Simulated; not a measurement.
Th+, 89 electrons, occupied as [Rn] 6d1 7s2 (the NIST ground configuration). Calculated with a radial shooting solver on a logarithmic mesh with Libxc functionals: scalar-relativistic Kohn-Sham, r2SCAN, spin-polarised, spherical densities, finite nucleus; open shells are filled with parallel spins first (spin-orbit coupling, left out, can overturn this in heavy ions); meta-GGA in the generalised Kohn-Sham scheme; Fermi nuclear charge, rms radius 5.7848 fm.

Normalised radial functions P(r) = r R(r), r in bohr:

| r | 7s up |
|---|---|
| 0.001981 | 0.0367 |
| 0.002728 | 0.0427 |
| 0.003756 | 0.0478 |
| 0.005132 | 0.0503 |
| 0.007067 | 0.0479 |
| 0.009655 | 0.0380 |
| 0.0133 | 0.0172 |
| 0.01816 | -0.0136 |
| 0.02502 | -0.0498 |
| 0.03445 | -0.0743 |
| 0.04706 | -0.0635 |
| 0.06481 | -0.0025 |
| 0.08854 | 0.0786 |
| 0.1219 | 0.1015 |
| 0.1679 | 0.0000 |
| 0.2294 | -0.1328 |
| 0.3159 | -0.0983 |
| 0.4316 | 0.1146 |
| 0.5944 | 0.2064 |
| 0.8185 | -0.0360 |
| 1.118 | -0.3096 |
| 1.54 | -0.2098 |
| 2.104 | 0.2193 |
| 2.897 | 0.5767 |
| 3.958 | 0.5727 |
| 5.451 | 0.3097 |
| 7.506 | 0.0862 |
| 10.25 | 0.0117 |

7s up: eigenvalue -10.356 eV, 6 radial nodes at r = 0.0160, 0.0654, 0.168, 0.369, 0.791, 1.82 bohr, <r> = 3.70 bohr, 90 % of the charge inside 5.26 bohr.

Cost: the calculation behind this took 0.31 s of wall time on one thread (processor not recorded).
